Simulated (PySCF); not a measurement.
PySCF input file for germylsilane (GeH6Si), SMILES [SiH3][GeH3], PBE0/def2-TZVPD. Geometry optimised at PBE0-D3(BJ)/def2-TZVP.

```python
import numpy as np
from pyscf import gto, scf, dft, lo
from pyscf.data import radii
from pyscf.prop.polarizability import rks as pol

mol = gto.M(
    atom='''
    Si   -0.00000000   -0.00000000    1.60200766
    Ge   -0.00000000   -0.00000000   -0.77558274
    H     1.20902415    0.69803042    2.11318267
    H    -1.20902415    0.69803042    2.11318267
    H    -0.00000000   -1.39606083    2.11318267
    H     1.24668815   -0.71977574   -1.31633579
    H    -1.24668815   -0.71977574   -1.31633579
    H    -0.00000000    1.43955148   -1.31633580
    ''',
    basis='def2-TZVPD',
    charge=0,
    spin=0,
    symmetry=True,
    max_memory=1600,
    verbose=4,
)
mf = dft.RKS(mol, xc='pbe0').density_fit(auxbasis='def2-universal-jkfit')
mf.grids.level = 3
mf.conv_tol = 1e-10
mf.max_cycle = 100
mf.kernel()
mf.analyze()

# [left out here: the lines that compute and print the populations, bond orders and multipoles]
```

Log of the run:

```
PySCF version 2.14.0

[INPUT] verbose = 4
[INPUT] num. atoms = 8
[INPUT] num. electrons = 52
[INPUT] charge = 0
[INPUT] spin (= nelec alpha-beta = 2S) = 0
[INPUT] symmetry True subgroup None
[INPUT] Mole.unit = angstrom
[INPUT] Symbol           X                Y                Z      unit          X                Y                Z       unit  Magmom
[INPUT]  1 Si     0.000000000000   0.000000000000   1.602007660000 AA    0.000000000000   0.000000000000   3.027355726855 Bohr   0.0
[INPUT]  2 Ge     0.000000000000   0.000000000000  -0.775582740000 AA    0.000000000000   0.000000000000  -1.465638965540 Bohr   0.0
[INPUT]  3 H      1.209024150000   0.698030420000   2.113182670000 AA    2.284724521485   1.319086320415   3.993336497477 Bohr   0.0
[INPUT]  4 H     -1.209024150000   0.698030420000   2.113182670000 AA   -2.284724521485   1.319086320415   3.993336497477 Bohr   0.0
[INPUT]  5 H      0.000000000000  -1.396060830000   2.113182670000 AA    0.000000000000  -2.638172621933   3.993336497477 Bohr   0.0
[INPUT]  6 H      1.246688150000  -0.719775740000  -1.316335790000 AA    2.355899166241  -1.360179019706  -2.487514131063 Bohr   0.0
[INPUT]  7 H     -1.246688150000  -0.719775740000  -1.316335790000 AA   -2.355899166241  -1.360179019706  -2.487514131063 Bohr   0.0
[INPUT]  8 H      0.000000000000   1.439551480000  -1.316335800000 AA    0.000000000000   2.720358039412  -2.487514149960 Bohr   0.0

nuclear repulsion = 172.865067377773
point group symmetry = C3v, use subgroup Cs
symmetry origin: [0.00000000e+00 3.63408876e-10 6.90476833e-09]
symmetry axis x: [ 6.39731336e-10  1.00000000e+00 -9.94404938e-11]
symmetry axis y: [-0.00000000e+00  9.94404938e-11  1.00000000e+00]
symmetry axis z: [ 1.00000000e+00 -6.39731336e-10  6.36152000e-20]
num. orbitals of irrep A' = 97
num. orbitals of irrep A" = 54
number of shells = 63
number of NR pGTOs = 241
number of NR cGTOs = 151
basis = def2-TZVPD
ecp = {}


[settings echo left out]
init E= -2368.8507254186
HOMO (A') = -0.303046917844581  LUMO (A') = -0.0221511448897657  gap/eV = 7.64356
cycle= 1 E= -2369.6816109509  delta_E= -0.831  |g|= 0.605  |ddm|= 2.08
HOMO (A') = -0.315969981583898  LUMO (A') = -0.00530157212949156  gap/eV = 8.45372
cycle= 2 E= -2369.67434280884  delta_E= 0.00727  |g|= 0.684  |ddm|=  0.7
HOMO (A') = -0.301746014358141  LUMO (A') = 0.0015916857148092  gap/eV = 8.25424
cycle= 3 E= -2369.70598212378  delta_E= -0.0316  |g|= 0.02  |ddm|= 0.388
HOMO (A') = -0.305251813206716  LUMO (A') = 5.48448412054509e-05  gap/eV = 8.30782
cycle= 4 E= -2369.70604261061  delta_E= -6.05e-05  |g|= 0.00646  |ddm|= 0.0222
HOMO (A') = -0.304903275151283  LUMO (A') = 0.000251931712720075  gap/eV = 8.30370
cycle= 5 E= -2369.70605127379  delta_E= -8.66e-06  |g|= 0.000742  |ddm|= 0.00762
HOMO (A') = -0.304814238072154  LUMO (A') = 0.000308291714556168  gap/eV = 8.30281
cycle= 6 E= -2369.70605150703  delta_E= -2.33e-07  |g|= 0.000131  |ddm|= 0.00111
HOMO (A') = -0.304834871805527  LUMO (A') = 0.000304654022922546  gap/eV = 8.30327
cycle= 7 E= -2369.70605151258  delta_E= -5.54e-09  |g|= 4.68e-05  |ddm|= 0.00025
HOMO (A') = -0.304823890701943  LUMO (A') = 0.000308154357519093  gap/eV = 8.30307
cycle= 8 E= -2369.7060515133  delta_E= -7.26e-10  |g|= 5.47e-06  |ddm|= 5.59e-05
HOMO (A') = -0.304825522645753  LUMO (A') = 0.000307482393921584  gap/eV = 8.30309
cycle= 9 E= -2369.70605151332  delta_E= -1.46e-11  |g|= 7.09e-07  |ddm|= 8.12e-06
HOMO (A') = -0.304825537930046  LUMO (A') = 0.000307442397483336  gap/eV = 8.30309
Extra cycle  E= -2369.70605151331  delta_E= 3.18e-12  |g|= 7.74e-07  |ddm|= 1.26e-06
converged SCF energy = -2369.70605151331
**** SCF Summaries ****
Total Energy =                       -2369.706051513313014
Nuclear Repulsion Energy =             172.865067377772817
One-electron Energy =                -3644.672731258783642
Two-electron Energy =                 1102.101612367697726
Two-electron Coulomb Energy =         1203.888611857074920
DFT Exchange-Correlation Energy =     -101.786999489377081
HOMO-LUMO gap [eV] =                     8.303091315125478
Wave-function symmetry = A'
occupancy for each irrep:     A'   A"
                              19    7
**** MO energy ****
MO #1 (A' #1), energy= -399.090397066369 occ= 2
MO #2 (A' #2), energy= -66.2444567508022 occ= 2
MO #3 (A' #3), energy= -49.9098157087805 occ= 2
MO #4 (A' #4), energy= -44.3903027576414 occ= 2
MO #5 (A' #5), energy= -44.3901222886861 occ= 2
MO #6 (A" #1), energy= -44.3901222837442 occ= 2
MO #7 (A' #6), energy= -6.27717847311299 occ= 2
MO #8 (A' #7), energy= -5.32778953680912 occ= 2
MO #9 (A' #8), energy= -4.43185986158992 occ= 2
MO #10 (A' #9), energy= -4.4316475725361 occ= 2
MO #11 (A" #2), energy= -4.43164756480411 occ= 2
MO #12 (A' #10), energy= -3.66142782235664 occ= 2
MO #13 (A" #3), energy= -3.66091012421476 occ= 2
MO #14 (A' #11), energy= -3.66091011925593 occ= 2
MO #15 (A" #4), energy= -1.22867638551569 occ= 2
MO #16 (A' #12), energy= -1.22867593407881 occ= 2
[...]
MO #140 (A' #90), energy= 2.96877319462299 occ= 0
MO #141 (A" #51), energy= 2.96877368503103 occ= 0
MO #142 (A" #52), energy= 3.05594390620874 occ= 0
MO #143 (A' #91), energy= 3.05594407564055 occ= 0
MO #144 (A' #92), energy= 4.41987573154005 occ= 0
MO #145 (A" #53), energy= 4.45727334982175 occ= 0
MO #146 (A' #93), energy= 4.45727376098347 occ= 0
MO #147 (A' #94), energy= 5.67950489408042 occ= 0
MO #148 (A' #95), energy= 6.32746035639155 occ= 0
MO #149 (A" #54), energy= 6.3274604454854 occ= 0
MO #150 (A' #96), energy= 6.43873259114837 occ= 0
MO #151 (A' #97), energy= 10.702485268969 occ= 0
 ** Mulliken pop on meta-lowdin orthogonal AOs  **
 ** Mulliken pop  **
pop of  0 Si 1s           1.99999
pop of  0 Si 2s           1.99972
pop of  0 Si 3s           1.11442
pop of  0 Si 4s           0.00321
pop of  0 Si 5s           0.00024
pop of  0 Si 6s           0.00007
pop of  0 Si 2px          1.99988
pop of  0 Si 2py          1.99988
pop of  0 Si 2pz          1.99988
pop of  0 Si 3px          0.85475
pop of  0 Si 3py          0.85475
pop of  0 Si 3pz          0.87997
pop of  0 Si 4px          0.00682
pop of  0 Si 4py          0.00682
pop of  0 Si 4pz          0.00591
pop of  0 Si 5px          0.00034
pop of  0 Si 5py          0.00034
pop of  0 Si 5pz          0.00009
pop of  0 Si 6px          0.00003
pop of  0 Si 6py          0.00003
pop of  0 Si 6pz          0.00001
pop of  0 Si 3dxy         0.00598
pop of  0 Si 3dyz         0.00164
pop of  0 Si 3dz^2        0.00945
pop of  0 Si 3dxz         0.00164
pop of  0 Si 3dx2-y2      0.00598
pop of  0 Si 4dxy         0.00108
pop of  0 Si 4dyz         0.00177
pop of  0 Si 4dz^2        0.00076
pop of  0 Si 4dxz         0.00177
pop of  0 Si 4dx2-y2      0.00108
pop of  0 Si 5dxy         0.00024
pop of  0 Si 5dyz         0.00029
pop of  0 Si 5dz^2        0.00017
pop of  0 Si 5dxz         0.00029
pop of  0 Si 5dx2-y2      0.00024
pop of  0 Si 4f-3         0.00087
pop of  0 Si 4f-2         0.00007
pop of  0 Si 4f-1         0.00009
pop of  0 Si 4f+0         0.00112
pop of  0 Si 4f+1         0.00009
pop of  0 Si 4f+2         0.00007
pop of  0 Si 4f+3         0.00000
pop of  1 Ge 1s           1.99998
pop of  1 Ge 2s           1.99969
pop of  1 Ge 3s           1.99901
pop of  1 Ge 4s           1.17685
pop of  1 Ge 5s           0.00258
pop of  1 Ge 6s           0.00132
pop of  1 Ge 7s           0.00024
pop of  1 Ge 2px          1.99995
pop of  1 Ge 2py          1.99995
pop of  1 Ge 2pz          1.99995
pop of  1 Ge 3px          1.99984
pop of  1 Ge 3py          1.99984
pop of  1 Ge 3pz          1.99982
pop of  1 Ge 4px          0.88172
pop of  1 Ge 4py          0.88172
pop of  1 Ge 4pz          0.91394
pop of  1 Ge 5px          0.00547
pop of  1 Ge 5py          0.00547
pop of  1 Ge 5pz          0.00520
pop of  1 Ge 6px          0.00016
pop of  1 Ge 6py          0.00016
pop of  1 Ge 6pz          0.00024
pop of  1 Ge 3dxy         1.99917
pop of  1 Ge 3dyz         1.99924
pop of  1 Ge 3dz^2        1.99923
pop of  1 Ge 3dxz         1.99924
pop of  1 Ge 3dx2-y2      1.99917
pop of  1 Ge 4dxy         0.00266
pop of  1 Ge 4dyz         0.00100
pop of  1 Ge 4dz^2        0.00333
pop of  1 Ge 4dxz         0.00100
pop of  1 Ge 4dx2-y2      0.00266
pop of  1 Ge 5dxy         0.00093
pop of  1 Ge 5dyz         0.00017
pop of  1 Ge 5dz^2        0.00234
pop of  1 Ge 5dxz         0.00017
pop of  1 Ge 5dx2-y2      0.00093
pop of  1 Ge 6dxy         0.00023
pop of  1 Ge 6dyz         0.00047
pop of  1 Ge 6dz^2        0.00021
pop of  1 Ge 6dxz         0.00047
pop of  1 Ge 6dx2-y2      0.00023
pop of  1 Ge 7dxy         0.00006
pop of  1 Ge 7dyz         0.00029
pop of  1 Ge 7dz^2        0.00005
pop of  1 Ge 7dxz         0.00029
pop of  1 Ge 7dx2-y2      0.00006
pop of  1 Ge 4f-3         0.00083
pop of  1 Ge 4f-2         0.00005
pop of  1 Ge 4f-1         0.00003
pop of  1 Ge 4f+0         0.00136
pop of  1 Ge 4f+1         0.00003
pop of  1 Ge 4f+2         0.00005
pop of  1 Ge 4f+3         0.00000
pop of  2 H 1s            1.06258
pop of  2 H 2s            0.00318
pop of  2 H 3s            0.00044
pop of  2 H 2px           0.00215
pop of  2 H 2py           0.00095
pop of  2 H 2pz           0.00074
pop of  2 H 3px           0.00059
pop of  2 H 3py           0.00072
pop of  2 H 3pz           0.00077
pop of  3 H 1s            1.06258
pop of  3 H 2s            0.00318
pop of  3 H 3s            0.00044
pop of  3 H 2px           0.00215
pop of  3 H 2py           0.00095
pop of  3 H 2pz           0.00074
pop of  3 H 3px           0.00059
pop of  3 H 3py           0.00072
pop of  3 H 3pz           0.00077
pop of  4 H 1s            1.06258
pop of  4 H 2s            0.00318
pop of  4 H 3s            0.00044
pop of  4 H 2px           0.00036
pop of  4 H 2py           0.00275
pop of  4 H 2pz           0.00074
pop of  4 H 3px           0.00078
pop of  4 H 3py           0.00053
pop of  4 H 3pz           0.00077
pop of  5 H 1s            1.03676
pop of  5 H 2s            0.00290
pop of  5 H 3s            0.00035
pop of  5 H 2px           0.00125
pop of  5 H 2py           0.00057
pop of  5 H 2pz           0.00049
pop of  5 H 3px           0.00046
pop of  5 H 3py           0.00066
pop of  5 H 3pz           0.00080
pop of  6 H 1s            1.03676
pop of  6 H 2s            0.00290
pop of  6 H 3s            0.00035
pop of  6 H 2px           0.00125
pop of  6 H 2py           0.00057
pop of  6 H 2pz           0.00049
pop of  6 H 3px           0.00046
pop of  6 H 3py           0.00066
pop of  6 H 3pz           0.00080
pop of  7 H 1s            1.03676
pop of  7 H 2s            0.00290
pop of  7 H 3s            0.00035
pop of  7 H 2px           0.00023
pop of  7 H 2py           0.00159
pop of  7 H 2pz           0.00049
pop of  7 H 3px           0.00075
pop of  7 H 3py           0.00037
pop of  7 H 3pz           0.00080
 [note: PySCF takes these on meta-Lowdin orbitals]
 ** Mulliken atomic charges  **
charge of    0Si =      0.23815
charge of    1Ge =      0.11093
charge of    2H =     -0.07213
charge of    3H =     -0.07213
charge of    4H =     -0.07213
charge of    5H =     -0.04423
charge of    6H =     -0.04423
charge of    7H =     -0.04423
Dipole moment(X, Y, Z, Debye): -0.00000, -0.00000,  0.08517
Mulliken charges [-0.0509 -0.2664  0.0118  0.0118  0.0118  0.094   0.094   0.094 ] spin [0. 0. 0. 0. 0. 0. 0. 0.]
lowdin charges [ 0.3258  0.5188 -0.1297 -0.1297 -0.1297 -0.1518 -0.1518 -0.1518] spin [0. 0. 0. 0. 0. 0. 0. 0.]
meta_lowdin charges [ 0.2382  0.1109 -0.0721 -0.0721 -0.0721 -0.0442 -0.0442 -0.0442] spin [0. 0. 0. 0. 0. 0. 0. 0.]
IAO charges [ 0.3179  0.1896 -0.0995 -0.0995 -0.0995 -0.0697 -0.0697 -0.0697] spin [0. 0. 0. 0. 0. 0. 0. 0.]
bond order Si1-Ge2: Mayer 0.906, Wiberg (Lowdin) 1.080
bond order Si1-H3: Mayer 0.911, Wiberg (Lowdin) 0.979
bond order Ge2-H3: Mayer 0.010, Wiberg (Lowdin) 0.137
bond order Si1-H4: Mayer 0.911, Wiberg (Lowdin) 0.979
bond order Ge2-H4: Mayer 0.010, Wiberg (Lowdin) 0.137
bond order H3-H4: Mayer 0.014, Wiberg (Lowdin) 0.128
bond order Si1-H5: Mayer 0.911, Wiberg (Lowdin) 0.979
bond order Ge2-H5: Mayer 0.010, Wiberg (Lowdin) 0.137
bond order H3-H5: Mayer 0.014, Wiberg (Lowdin) 0.128
bond order H4-H5: Mayer 0.014, Wiberg (Lowdin) 0.128
bond order Si1-H6: Mayer 0.002, Wiberg (Lowdin) 0.153
bond order Ge2-H6: Mayer 0.918, Wiberg (Lowdin) 0.968
bond order Si1-H7: Mayer 0.002, Wiberg (Lowdin) 0.153
bond order Ge2-H7: Mayer 0.918, Wiberg (Lowdin) 0.968
bond order H6-H7: Mayer 0.011, Wiberg (Lowdin) 0.132
bond order Si1-H8: Mayer 0.002, Wiberg (Lowdin) 0.153
bond order Ge2-H8: Mayer 0.918, Wiberg (Lowdin) 0.968
bond order H6-H8: Mayer 0.011, Wiberg (Lowdin) 0.132
bond order H7-H8: Mayer 0.011, Wiberg (Lowdin) 0.132
dipole / D [ 0.     -0.      0.0852] traceless quadrupole (Buckingham) / D A [[ 0.4007 -0.      0.    ]
 [-0.      0.4007  0.    ]
 [ 0.      0.     -0.8015]]
ESP charges [ 0.142   0.0799 -0.0429 -0.0429 -0.0425 -0.0312 -0.0312 -0.031 ]
Isotropic polarizability 66.0679669727
Polarizability anisotropy 20.4358914169
```

The run converged.

Cost: roughly 24 core-seconds.
